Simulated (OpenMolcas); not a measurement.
Nb4+ (d1) in a complex was computed by SS-CASPT2, IPEA 0.25 Eh, imaginary shift 0.1 Eh with the d shell active (OpenMolcas, ANO-RCC-VDZP on the metal). Its lowest spin-free states, and all those of the highest spin:

| 2S+1 | Degeneracy | E (cm-1) |
| --- | --- | --- |
| 2 | 2 | 0 |
| 2 | 1 | 2220 |
| 2 | 1 | 17220 |
| 2 | 1 | 52030 |

Question: Is the site octahedral, tetrahedral or cube-like, axial, or of lower symmetry?

Answer: The states with 2S+1 = 2 have orbital degeneracies 2, 1, 1, 1. There are pairs but no triples, so the site is axial: not cubic, but with a proper or improper axis of order three or more. The run had Nb4+ with 5 ligands (hydrogen cyanide (N-bound)) in square pyramidal coordination (C4v) at 1.99 Å, the axial distance 2.149 Å. Ligand basis ANO-RCC-VDZP.

Over all roots computed the reference weight is 0.62; a low but even weight reflects the number of correlated electrons. An orbital doublet at a regular site is open to a Jahn-Teller distortion, which this geometry leaves out. The least metal-like active orbital is 68 % on the metal (Löwdin) and no ligand orbital is active, so the numbers are rough. Ligand-to-metal charge-transfer states are missing. No π* orbital is active, which lowers the field, and the bond length is a model value, so 10Dq can be off either way by tens of per cent, and charge-transfer states below the high d-d states are missing. No measured value stands beside these numbers; the geometry is a model, was not optimised and need not be the one that this ion takes.

The OpenMolcas run behind this (16 atoms in its input) took 2.8 min of wall time on one thread of Arm Neoverse V1. The command was `OMP_NUM_THREADS=1 MOLCAS_MEM=2457 MOLCAS_PROJECT=a pymolcas a.inp > a.log`. The host was shared with other jobs, which can slow a run.
